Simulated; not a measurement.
Values are calculated unless marked as measured or tabulated.
Correlation energies from several functionals, in hartree. Species: Lr+ [Rn] 5f14 7s2; Se4+ [Ar] 3d10 4s2; Cr [Ar] 3d5 4s1; Cd [Kr] 4d10 5s2; Am [Rn] 5f7 7s2. Level of theory: non-relativistic Kohn-Sham, exchange-only LDA, spin-polarised, spherical densities, point nucleus (a radial shooting solver on a logarithmic mesh with Libxc functionals). Every spin shell is full or empty, so the densities are truly spherical. Functionals are evaluated on that one density, not self-consistently.

| functional | Lr+ | Se4+ | Cr | Cd | Am |
|---|---|---|---|---|---|
| PW92 | -11.047 | -2.8606 | -1.9337 | -4.5479 | -10.013 |
| Wigner | -5.5400 | -1.6152 | -1.1068 | -2.5592 | -5.0412 |
| Chachiyo | -10.936 | -2.8210 | -1.8972 | -4.4868 | -9.9019 |
| PBE | -6.6525 | -1.4931 | -0.98016 | -2.5306 | -5.9678 |
| P86 | -7.4483 | -1.7022 | -1.1137 | -2.8715 | -6.6984 |
| PW91 | -7.1148 | -1.6288 | -1.0704 | -2.7338 | -6.3918 |
| AM05 | -10.465 | -2.6408 | -1.7719 | -4.2319 | -9.4674 |
| TPSS | -6.6499 | -1.4971 | -0.98002 | -2.5334 | -5.9657 |
| revTPSS | -6.6982 | -1.5178 | -0.99888 | -2.5661 | -6.0141 |
| SCAN | -6.7302 | -1.5049 | -0.99025 | -2.5388 | -6.0401 |
| Tao-Mo | -6.5345 | -1.4291 | -0.92077 | -2.4436 | -5.8514 |

Time and hardware: 5 timed runs behind this needed 0.22 to 0.47 s of wall time each (median 0.31 s), on one thread (processor not recorded).
